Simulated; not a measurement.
A set of 12 reactions (isomerisation), with CCSD(T)/CBS values in kJ/mol:

```csv
reaction,ΔE
`CCC=C(C)C` → `C1CCCCC1`,-46.3
`[SiH3]C#CS[SiH3]` → `C#C[SiH2]S[SiH3]`,-99.6
`BB(F)/C=C/C` → `BBC(F)C=C`,239.8
`CNNC` → `NCCN`,-121.6
`FC1C(F)(F)CC1(F)F` → `FC/C(F)=C\C(F)(F)F`,-12.5
`C=C1[SiH2]N1C` → `C=C[SiH]1CN1`,-45.8
`CC1N=C1S` → `CC1=C(N)S1`,34.1
`OCB[SiH3]` → `BC(O)[SiH3]`,-15.9
`BC[SiH]1CC1` → `BC(=C)[SiH2]C`,-36.8
`C=N[SiH2]O[SiH3]` → `N[Si]1(O)C[SiH2]1`,68.2
`N[SiH](O)C=S` → `NC(=S)[SiH2]O`,40.2
`C=N[SiH](C)Cl` → `CN(C)[Si]Cl`,60.8
```

Gas-phase electronic energies from the program, PBE0-D4/def2-TZVP geometries. CCSD(T)/CBS adds triple-zeta CCSD(T) − MP2 to the extrapolated MP2 energy (def2 sets, frozen cores). Double bonds are as drawn, so ΔE can hold a change between cis and trans. Functionals use def2-TZVPP. B3LYP here is the variant with VWN-RPA as its local correlation; programs differ in this. One conformer a species, not always the lowest.

Question: Give the mean, mean absolute and largest difference (level minus CCSD(T)/CBS, kJ/mol) for: r2SCAN-D4, PBE0-D4, B3LYP-D4, ωB97X-V, ωB97M-V, B2PLYP, PBE, r2SCAN, PBE0, B3LYP, CCSD/def2-TZVPP, HF/CBS(def2), MP2/CBS(def2), CCSD/CBS(def2). (An estimate is asked.)

Answer: The calculation gave: 
```json
{"level": "r2SCAN-D4", "mean": "0.4", "mean absolute": "10.0", "largest": "-24.9"}
{"level": "PBE0-D4", "mean": "-1.6", "mean absolute": "12.9", "largest": "-32.9"}
{"level": "B3LYP-D4", "mean": "1.4", "mean absolute": "9.9", "largest": "-18.6"}
{"level": "ωB97X-V", "mean": "2.3", "mean absolute": "7.8", "largest": "-14.1"}
{"level": "ωB97M-V", "mean": "-0.5", "mean absolute": "4.9", "largest": "9.9"}
{"level": "B2PLYP", "mean": "2.9", "mean absolute": "7.4", "largest": "15.0"}
{"level": "PBE", "mean": "-0.8", "mean absolute": "15.7", "largest": "-36.2"}
{"level": "r2SCAN", "mean": "0.7", "mean absolute": "10.1", "largest": "-24.9"}
{"level": "PBE0", "mean": "-0.5", "mean absolute": "12.5", "largest": "-31.8"}
{"level": "B3LYP", "mean": "3.6", "mean absolute": "11.2", "largest": "24.3"}
{"level": "CCSD/def2-TZVPP", "mean": "2.7", "mean absolute": "4.1", "largest": "14.4"}
{"level": "HF/CBS(def2)", "mean": "9.4", "mean absolute": "19.6", "largest": "78.6"}
{"level": "MP2/CBS(def2)", "mean": "-0.7", "mean absolute": "5.3", "largest": "10.5"}
{"level": "CCSD/CBS(def2)", "mean": "0.9", "mean absolute": "2.5", "largest": "6.9"}
```

The largest T1 diagnostic in the set is 0.017, for `NC(=S)[SiH2]O` (customary mark 0.02).

CCSD(T)/CBS is a level of theory with its own doubt, and the functionals carry their triple-zeta basis error, so these figures describe this set and don't rank the functionals.

Wall times of runs on species here (10 to 18 atoms): PBE0-D4/def2-TZVPP single point (24 runs), 1 to 17 s each on 2 to 4 threads, plus one NVIDIA H100 GPU for 4 of the runs; wB97X-V/def2-TZVPP single point (24 runs), 2.8 to 16 s each on 2 to 4 threads, plus one NVIDIA H100 GPU for 4 of the runs; wB97M-V/def2-TZVPP single point (24 runs), 3.5 to 20 s each on 2 to 4 threads, plus one NVIDIA H100 GPU for 4 of the runs; PBE0-D4/def2-TZVP vibrational analysis (12 runs), 50 s to 5.9 min each on 2 to 4 threads, plus one NVIDIA H100 GPU for 2 of the runs. They ran on various AMD EPYC, Arm Neoverse and Intel Xeon processors (where recorded). Some hosts and some GPUs were shared, and the program was a development build.
